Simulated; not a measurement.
Results of a calculation; reference values are marked as such.
Nb12+, 29 electrons, occupied as [Ne] 3s2 3p5 3d10 4s2 (not the ground configuration).

Code: a radial shooting solver on a logarithmic mesh with Libxc functionals. Model: non-relativistic Kohn-Sham, PBE, spin-polarised, spherical densities, point nucleus; open shells are filled with parallel spins first (spin-orbit coupling, left out, can overturn this in heavy ions); relativity is left out, which matters for an element this heavy.

Energy parts (hartree):
total: -3696.29841
kinetic: 3694.90200
electron-nucleus: -8521.63081
Hartree: 1238.27644
exchange-correlation: -107.84604

Orbitals (lengths in bohr, moments of r in powers of bohr; r(max) is where P^2 peaks; r(90%) holds 90 % of the orbital's charge):
[
 {"orbital": "1s up", "occ.": "1", "eigenvalue (hartree)": "-684.9875", "r(max)": "0.02460", "r(90%)": "0.0662"},
 {"orbital": "1s down", "occ.": "1", "eigenvalue (hartree)": "-684.9466", "r(max)": "0.02460", "r(90%)": "0.0662"},
 {"orbital": "2s up", "occ.": "1", "eigenvalue (hartree)": "-102.7076", "r(max)": "0.1375", "r(90%)": "0.251"},
 {"orbital": "2s down", "occ.": "1", "eigenvalue (hartree)": "-102.6834", "r(max)": "0.1376", "r(90%)": "0.251"},
 {"orbital": "2p up", "occ.": "3", "eigenvalue (hartree)": "-95.23907", "r(max)": "0.1082", "r(90%)": "0.227"},
 {"orbital": "2p down", "occ.": "3", "eigenvalue (hartree)": "-95.19802", "r(max)": "0.1083", "r(90%)": "0.227"},
 {"orbital": "3s up", "occ.": "1", "eigenvalue (hartree)": "-24.72891", "r(max)": "0.4032", "r(90%)": "0.659"},
 {"orbital": "3s down", "occ.": "1", "eigenvalue (hartree)": "-24.64147", "r(max)": "0.4033", "r(90%)": "0.660"},
 {"orbital": "3p up", "occ.": "3", "eigenvalue (hartree)": "-21.87470", "r(max)": "0.3902", "r(90%)": "0.664"},
 {"orbital": "3p down", "occ.": "2", "eigenvalue (hartree)": "-21.78666", "r(max)": "0.3903", "r(90%)": "0.665"},
 {"orbital": "3d up", "occ.": "5", "eigenvalue (hartree)": "-16.66972", "r(max)": "0.3291", "r(90%)": "0.660"},
 {"orbital": "3d down", "occ.": "5", "eigenvalue (hartree)": "-16.59412", "r(max)": "0.3288", "r(90%)": "0.661"},
 {"orbital": "4s up", "occ.": "1", "eigenvalue (hartree)": "-9.57417", "r(max)": "0.9588", "r(90%)": "1.43"},
 {"orbital": "4s down", "occ.": "1", "eigenvalue (hartree)": "-9.55750", "r(max)": "0.9604", "r(90%)": "1.44"}
]

The highest occupied level is 4s down at -260.07 eV. The spin density at the nucleus is 0.043 e/bohr^3 (1s -1.573, 2s 0.479, 3s 0.794, 4s 0.344). Virial ratio -V/T = 2.00038. The electron density at the nucleus is 4.811e+04 e/bohr^3. The density falls to 0.001 e/bohr^3 at r = 2.02 bohr.

Time and hardware: the run behind this took 0.17 s of wall time on one thread (processor not recorded).
